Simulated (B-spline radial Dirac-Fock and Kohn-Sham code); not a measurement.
Model: Dirac-Fock ΔSCF + Breit + QED. Program: a B-spline atomic structure program. Free neutral atoms.

Task: Order these X-ray lines by photon energy, lowest first.
A. No Lγ6
B. Rn Lβ2
C. Lr Lη
D. Ra Lη
E. Hg Lγ4
F. Au Lβ6

Result: F (11151.1 eV), D (13654.4 eV), B (14075.5 eV), E (14783.5 eV), C (21168.1 eV), A (28089.0 eV).

Values without a named source are computed, but for edge energies of neutral atoms, which are taken from tables.
